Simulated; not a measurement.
Which isomer of C2H7Sn+ gives these data?

These gas-phase data were calculated for one isomer of C2H7Sn+ at BLYP-D3(BJ)/def2-SVP (harmonic, unscaled wavenumbers; equilibrium rotational constants with average atomic masses):

```
rotational constants            : 14.37, 4.124, 3.343 GHz
all wavenumbers above 1500 cm⁻¹ : 3110, 3110, 3063, 3060, 2965, 2963, 1844
```

Candidates:

(1) `C[CH2][SnH2+]`, a singlet
(2) `[CH3][SnH+][CH3]`, a singlet

**Question.** Which candidate do the data belong to?

**Answer.** Candidate (2). 1 mode lies between 1650 and 2000 cm⁻¹, one for each Sn–H bond, while (1) has 2.

The same quantities for all candidates:

```tsv
	rotational constants (GHz)	wavenumbers above 1500 cm⁻¹	E above the lowest, BLYP-D3(BJ)/def2-SVP (kcal/mol)
(1)	24.02, 2.774, 2.569	3064, 3041, 3003, 2967, 2956, 1872, 1825	12.8
(2)	14.37, 4.124, 3.343	3110, 3110, 3063, 3060, 2965, 2963, 1844	0.0
```

Harmonic stretches to hydrogen usually lie a few per cent above observed fundamentals. Each candidate is one conformer. Atoms past krypton carry core potentials. Programs: an electronic-structure code.

Run times: 4 timed runs behind this (inputs of 10 atoms) took 9.9 to 51 s of wall time each, on 2 threads of Arm Neoverse V1. Launch command: `dft run input.yaml --threads 2 --pin off --max-ram 4350MiB --events-out events.jsonl --progress --plain --runs-dir runs`. The hosts were shared, so the times are rough. The program was a development build.
